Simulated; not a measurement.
Cm II, configuration [Rn] 5f7 7s2 (the NIST ground configuration).

All-electron calculation, Dirac Kohn-Sham, BP86, spin-unpolarised, spherical densities, point nucleus; open shells are shared between the two j in proportion to 2j + 1. Program: a radial shooting solver on a logarithmic mesh with Libxc functionals.

Energy parts (hartree):
| part | energy |
|---|---|
| total | -31369.2260 |
| kinetic | 39508.7397 |
| electron-nucleus | -81939.4558 |
| Hartree | 11582.8700 |
| exchange-correlation | -521.3799 |

Orbitals (lengths in bohr, moments of r in powers of bohr; <r^-3> diverges for s and p1/2):
orbital  occ.  eigenvalue (hartree)  <r^-3>      <r^2>       <r^4>      <r>  small-component weight
1s1/2       2             -4728.292       -  0.0002309   1.549e-07  0.01278                1.41e-01
2s1/2       2             -897.8658       -   0.003379  0.00002057  0.05281                3.36e-02
2p1/2       2             -866.6257       -   0.002308  0.00001163  0.04253                3.37e-02
2p3/2       4             -692.2091   41300   0.003469  0.00002368  0.05333                2.79e-02
3s1/2       2             -230.0310       -    0.02190   0.0007308   0.1378                1.16e-02
3p1/2       2             -215.8906       -    0.01960   0.0006158   0.1292                1.15e-02
3p3/2       4             -175.2484   10440    0.02568    0.001033   0.1486                9.85e-03
3d3/2       4             -153.3677    1865    0.01916   0.0006461   0.1278                9.74e-03
3d5/2       6             -145.3388    1399    0.02076   0.0007469   0.1334                9.33e-03
4s1/2       2             -60.37163       -     0.1007     0.01451   0.2984                4.28e-03
4p1/2       2             -53.93281       -    0.09995     0.01464   0.2961                4.17e-03
4p3/2       4             -43.11000    2820     0.1265     0.02327   0.3337                3.52e-03
4d3/2       4             -33.01976   477.4     0.1245     0.02380   0.3287                3.30e-03
4d5/2       6             -31.06185   347.8     0.1327     0.02696   0.3397                3.15e-03
4f5/2       6             -17.77988   88.18     0.1232     0.02668   0.3250                2.81e-03
4f7/2       8             -17.25125   82.05     0.1271     0.02832   0.3303                2.75e-03
5s1/2       2             -13.97630       -     0.4209      0.2477   0.6134                1.43e-03
5p1/2       2             -11.39959       -     0.4530      0.2920   0.6350                1.33e-03
5p3/2       4              -8.70360   699.3     0.5735      0.4687   0.7148                1.10e-03
5d3/2       4              -4.95485   99.97     0.7080      0.7535   0.7896                8.93e-04
5d5/2       6              -4.55274   71.63     0.7584      0.8667   0.8172                8.42e-04
6s1/2       2              -2.33977       -      2.021       5.862    1.345                3.53e-04
6p1/2       2              -1.57698       -      2.519       9.433    1.497                2.83e-04
6p3/2       4              -1.13620   107.8      3.428       17.72    1.745                2.08e-04
5f5/2       3              -0.56140   9.095      1.775       6.807    1.204                4.23e-04
5f7/2       4              -0.50978   8.200      1.897       7.955    1.242                4.02e-04
7s1/2       2              -0.39317       -      13.40       262.8    3.463                5.15e-05

The highest occupied level is 7s1/2 at -10.699 eV. Summed over all electrons, <r^2> = 78.30 bohr^2, which gives a Langevin (diamagnetic) susceptibility term of -62 x 10^-6 cm^3/mol.

The run behind this took 0.23 s of wall time on one thread (processor not recorded).
